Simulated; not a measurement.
The numbers below are computed, except where a source is named.
Species: neutral oganesson. Configuration: [Rn] 5f14 6d10 7s2 7p6 (a chosen configuration; the ground configuration is not known). Code: a radial shooting solver on a logarithmic mesh with Libxc functionals. Model: non-relativistic Kohn-Sham, revTPSS, spin-polarised, spherical densities, point nucleus; meta-GGA in the generalised Kohn-Sham scheme; relativity is left out, which matters for an element this heavy.

Radial electron density D(r) = 4 pi r^2 rho(r):

r (bohr),D(r) (e/bohr)
0.0005003,3.343
0.0006835,5.976
0.0009413,10.66
0.001286,18.35
0.001771,31.04
0.002419,49.74
0.003332,76.15
0.004552,106.9
0.006268,136.7
0.008564,153.5
0.01179,152.2
0.01624,146.0
0.02219,164.7
0.03056,210.7
0.04174,229.4
0.05749,207.7
0.07853,221.8
0.1082,231.0
0.1478,182.0
0.2035,191.9
0.278,134.8
0.3828,81.10
0.523,87.69
0.7202,43.54
0.9839,28.67
1.355,15.61
1.851,6.579
2.549,4.229
3.483,1.829
4.796,0.3400
6.552,0.02868
9.023,0.0007718

D(r) has 5 maxima, at r = 0.00973, 0.0398, 0.0967, 0.207, 0.475 bohr, and minima at 0.0159, 0.0623, 0.160, 0.371 bohr, inside which lie 1.87, 11.35, 32.00, 61.91 electrons.

Cost: the run behind this took 0.21 s of wall time on one thread (processor not recorded).
